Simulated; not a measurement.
Species: the thorium ion Th2+. Configuration: [Xe] 4f14 5d10 5f1 6s1 6p6 6d1 7s1 (not the ground configuration). Calculated with a radial shooting solver on a logarithmic mesh with Libxc functionals: scalar-relativistic Kohn-Sham, exchange-only PBE, spin-polarised, spherical densities, point nucleus; open shells are filled with parallel spins first (spin-orbit coupling, left out, can overturn this in heavy ions).

Unscreened Slater integrals over Kohn-Sham orbitals (cm^-1). They are taken over the spin-up orbitals.

| integral | value |
|---|---|
| F0(7s,7s) | 55936 |
| F0(7s,6d) | 61784 |
| G2(7s,6d) | 22567 |
| F0(7s,5f) | 68860 |
| G3(7s,5f) | 6264.9 |
| F0(7s,6p) | 67218 |
| G1(7s,6p) | 7377.4 |
| F0(6d,6d) | 72600 |
| F2(6d,6d) | 38967 |
| F4(6d,6d) | 26171 |
| F0(6d,5f) | 86631 |
| F2(6d,5f) | 32872 |
| F4(6d,5f) | 18683 |
| G1(6d,5f) | 22991 |
| G3(6d,5f) | 16718 |
| G5(6d,5f) | 12467 |
| F0(6d,6p) | 83892 |
| F2(6d,6p) | 40113 |
| G1(6d,6p) | 42979 |
| G3(6d,6p) | 27157 |
| F0(5f,5f) | 128910 |
| F2(5f,5f) | 63389 |
| F4(5f,5f) | 40907 |
| F6(5f,5f) | 29829 |
| F0(5f,6p) | 114100 |
| F2(5f,6p) | 54396 |
| G2(5f,6p) | 41023 |
| G4(5f,6p) | 29582 |
| F0(6p,6p) | 106220 |
| F2(6p,6p) | 58249 |

Derived for the open shells (J is the average intra-shell exchange parameter used in DFT+U). 5f: F4/F2 = 0.645, F6/F2 = 0.471, J = (286 F2 + 195 F4 + 250 F6)/6435 = 5216 cm^-1. 6d: Racah B = F2/49 - 5 F4/441 = 498.5 cm^-1, C = 35 F4/441 = 2077 cm^-1, C/B = 4.17, F4/F2 = 0.672, J = (F2 + F4)/14 = 4653 cm^-1.

Run time: the run behind this took 0.48 s (wall time) on one thread (processor not recorded).
